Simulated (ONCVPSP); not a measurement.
## LDA (Perdew-Wang 92) ONCV dataset for Ru (Z = 44), scalar-relativistic all-electron reference.

* Element: Ru
* Generator: ONCVPSP 4.0.1
* Type: optimised norm-conserving Vanderbilt (ONCV)
* Functional: LDA (Perdew-Wang 92)
* Relativity: scalar-relativistic
* Frozen core: [Ar] 3d10 4s2
* Valence charge: 14
* Reference configuration: 4p6 4d7 5s0.5 5p0.5
* Partial waves: 5s: rc 2.15 bohr, ncon 4, nbas 8, qcut 3.7 1/bohr, 1 projector; 4p+5p: rc 2.05 bohr, ncon 5, nbas 9, qcut 5.6 1/bohr, 2 projectors; 4d: rc 2.30 bohr, ncon 4, nbas 8, qcut 7.4 1/bohr, 2 projectors, debl 1.8 Ha
* Local potential: polynomial inside 1.45 bohr (lpopt 5, dvloc0 4 Ha)
* Core correction: Teter function, fcfact 5, rcfact 1.7

All-electron outer shells of the reference configuration (LDA (PZ), scalar-relativistic, ld1.x):

```csv
shell,level (eV),outermost node (bohr),outermost maximum (bohr)
3d,-274.30,–,0.30
4s,-77.27,0.48,0.91
4p,-47.37,0.49,0.98
4d,-6.21,0.48,1.21
5s,-5.10,1.23,2.69
5p,-1.52,1.41,3.77
```

Problem. Does the generator finish with these settings?

Solution. No. ONCVPSP 4.0.1 stopped with "ERROR pspot: first pseudo wave function has node, program will stop": the optimised pseudo-wave of the first projector has a node, so the radial equation cannot be inverted for a potential. It happened in the s channel.

Time and hardware: the ONCVPSP run behind this lasted 0.25 s of wall time on one thread (processor not recorded).
